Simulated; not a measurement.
Reactions of CH₄FNOSi, SMILES `OC(F)=N[SiH3]`.

Gas-phase electronic energies from the program, PBE0-D4/def2-TZVP geometries. CCSD(T)/CBS is the MP2 limit (def2-TZVPP, def2-QZVPP) plus CCSD(T) − MP2 in def2-TZVPP, frozen cores. This one scheme is used for every species, atoms too. Double bonds are as drawn, so ΔE can hold a change between cis and trans. No spin–orbit coupling; open shells (•) take unrestricted orbitals. Spin–orbit coupling would lower the free atoms: a little for C, F, O, Si. Bonds to Mg are less sure, by a few kJ/mol each and by 10 to 20 or more in all where they break to atoms, as the def2 sets lack core-valence functions. One conformer a species, not always the lowest.

(1) Order these by ΔE at CCSD(T)/CBS, lowest first. (Best estimate.)
A. `O/C(F)=N/[SiH3]` + NH₃ → `N/C(O)=N\[SiH3]` + H–F
B. `O/C(F)=N/[SiH3]` → C• + F• + 4 H• + N• + O• + Si•
C. `O/C(F)=N/[SiH3]` → `N=C(O)F` + `[SiH2]`
D. `O/C(F)=N/[SiH3]` → `NC1(F)O[SiH2]1`
E. `O/C(F)=N/[SiH3]` + `[OH][Mg][N]([SiH3])[SiH3]` → `[SiH3][O][Mg][N]([SiH3])[SiH3]` + `N=C(O)F`
F. `O/C(F)=N/[SiH3]` + `CC#CS` → `CC#CS[SiH3]` + `N=C(O)F`

Largest T1 diagnostic: 0.014, for `[SiH2]`.

Results:

(1) E (-0.78 eV), A (-0.45 eV), F (-0.11 eV), D (+0.82 eV), C (+2.95 eV), B (+34.46 eV).

Wall times of runs on species here: PBE0-D4/def2-TZVP vibrational analysis (9 runs), 0.9 s to 3.3 min each. They ran on 2 to 4 threads of various AMD EPYC, Arm Neoverse and Intel Xeon processors (where recorded), plus one NVIDIA H100 GPU for one of the runs. Some shared hosts and GPUs; development build.
